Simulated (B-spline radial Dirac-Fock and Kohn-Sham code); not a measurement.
**Ionisation of each subshell: Bh⁵⁺**

System: the Bh⁵⁺ ion in the configuration [Rn] 5f14 6d2 (predicted ground configuration); nuclear rms radius 5.9733 fm (A = 270).

Level of theory: ΔSCF Dirac-Fock with Breit, self-energy and vacuum polarisation, finite nucleus, configuration average; a B-spline atomic structure program. Electron correlation is not included. Energies are counted from the vacuum level.

All terms are in eV, carry their sign (relaxation lowers the binding energy) and add up to the binding energy; ⟨r⟩ is the mean radius of the orbital in the initial state.

```tsv
subshell	−ε (Koopmans)	relaxation	Gaunt	retardation	QED	binding energy	⟨r⟩ (bohr)
1s	170297.2	-122.18	-917.18	89.07	-444.95	168902.0	0.011
2s	34110.8	-72.52	-122.72	10.28	-82.00	33843.8	0.044
2p1/2	33079.8	-79.91	-203.26	15.95	-13.98	32798.6	0.035
2p3/2	24683.0	-69.61	-115.53	30.21	-12.05	24516.0	0.047
3s	9158.3	-42.05	-26.27	2.41	-18.85	9073.6	0.116
3p1/2	8677.4	-44.20	-42.36	2.56	-3.77	8589.6	0.108
3p3/2	6653.1	-38.54	-23.45	6.47	-3.51	6594.1	0.130
3d3/2	5917.3	-42.95	-18.31	1.93	1.10	5859.0	0.111
3d5/2	5554.1	-41.28	-13.02	2.10	0.28	5502.2	0.117
4s	2635.3	-20.96	-6.67	0.62	-5.28	2603.0	0.249
4p1/2	2405.5	-21.37	-10.78	0.60	-0.93	2373.0	0.245
4p3/2	1833.9	-18.37	-5.33	1.66	-0.92	1811.0	0.285
4d3/2	1477.0	-19.02	-3.42	0.30	0.33	1455.2	0.277
4d5/2	1379.9	-18.22	-2.08	0.36	0.12	1360.1	0.289
4f5/2	910.9	-19.71	-0.38	-0.12	0.37	891.0	0.269
4f7/2	883.2	-19.28	0.24	-0.11	0.27	864.3	0.274
5s	708.8	-8.91	-1.68	0.14	-1.47	696.9	0.501
5p1/2	607.9	-8.64	-2.67	0.12	-0.22	596.5	0.512
5p3/2	452.5	-6.85	-1.15	0.42	-0.22	444.7	0.593
5d3/2	303.6	-6.15	-0.54	0.04	0.10	297.0	0.637
5d5/2	280.4	-5.68	-0.23	0.06	0.05	274.6	0.664
5f5/2	106.4	-4.10	0.16	-0.05	0.08	102.5	0.810
5f7/2	102.1	-3.88	0.25	-0.04	0.06	98.48	0.830
6s	168.4	-1.84	-0.34	0.02	-0.34	165.9	1.060
6p1/2	132.1	-1.62	-0.50	0.01	-0.04	129.9	1.137
6p3/2	100.6	-0.96	-0.17	0.07	-0.03	99.56	1.354
6d	59.77	-0.39	-0.01	0.00	0.01	59.38	1.787
```

For the deepest level, K (1s), the Breit terms make up -0.490 % of the binding energy, QED -0.263 % and orbital relaxation -0.072 %.

Spin-orbit splittings: 2p 8282.6 eV, 3p 1995.5 eV, 3d 356.9 eV, 4p 562.0 eV, 4d 95.16 eV, 4f 26.70 eV, 5p 151.8 eV, 5d 22.39 eV.

Going to the tabulated ground configuration of the next ion removes an electron from P4,5 (6d), computed at 59.38 eV. NIST lists 62.1 ± 0.5 eV as the ionisation energy of this species (semi-empirical), +2.72 eV from the computed value. Where a p, d or f shell is open in either ion the computed value averages over both j values and all terms, while the table refers to the lowest levels; that difference holds spin-orbit splitting (largest in heavy or highly charged ions), term energies where several electrons share open shells, and correlation, and it can reach 10 % or more.
